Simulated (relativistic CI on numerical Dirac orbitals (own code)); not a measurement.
## Cf³⁺: 5f valence photoemission

Computed with this model: Dirac-Coulomb-Breit CI, separate exchange-only KLI orbitals for each configuration, a model potential for QED, valence Slater integrals scaled by 0.8, multiplet model of photoemission in the sudden approximation; configurations [Rn] 5f9 → [Rn] 5f8; 300 K; Lorentzian 0.2 eV and Gaussian 0.3 eV FWHM. Energies are those of the free ion, without screening or charge transfer. The energies are binding energies and can lie tens of eV above those of solids. S is read from ⟨S²⟩ = S(S + 1).

free ion: ground-state S = 2.19, centroid 38.19 eV. Peaks (eV, height): 35.9 (100), 36.6 (51), 37.9 (38), 38.6 (97), 38.9 (90), 40.1 (47), 40.8 (14), 42.6 (7).

Strongest unbroadened transitions for free ion:

| Energy (eV) | Relative strength |
| --- | --- |
| 35.90 | 100.0 |
| 36.47 | 26.5 |
| 36.65 | 29.1 |
| 37.88 | 28.3 |
| 38.49 | 67.5 |
| 38.62 | 22.4 |
| 38.89 | 26.5 |
| 38.95 | 41.6 |
| 39.03 | 6.3 |
| 39.33 | 8.5 |
| 39.47 | 11.1 |
| 39.85 | 9.6 |
| 40.08 | 12.2 |
| 40.13 | 18.6 |
| 40.20 | 10.8 |
| 40.73 | 5.8 |
| 41.05 | 7.6 |
| 42.57 | 6.8 |
